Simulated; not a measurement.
The structure below was handed to an optimiser as a first guess. B3N, start arrangement: planar ring, atoms in the order N-B-B-B.

```xyz
4

N      1.1081     0.0000     0.0000
B      0.0000     1.1081     0.0000
B     -1.1081     0.0000     0.0000
B      0.0000    -1.1081     0.0000
```
Charge 0, spin multiplicity 1.

### Question
Does this structure survive relaxation with PBE/def2-TZVP, restricted, and what comes out?

### Answer
After 7 energy evaluations the energy has fallen by 1.07 eV and the network of the start is kept, and the end is planar, 4 bonds (3 B with 2 neighbours, 1 N with 2 neighbours), SMILES B1=BN=B1. The end point (C2v): minimum.

Final geometry:
```xyz
4

N      0.9548     0.0000     0.0000
B      0.1389     1.1252     0.0000
B     -1.2326     0.0000     0.0000
B      0.1389    -1.1252     0.0000
```

The multiplicity was held at 1; other spin states were not compared, and one may lie lower. Bonds are judged by distance (1.2 times the sum of covalent radii, 1.32 for bridging hydrogen, 1.5 where pieces are held stiffly; atoms across a flat four-ring of two O, N, S or halogen bridges, and doubly bridged s-block atoms, are not joined).
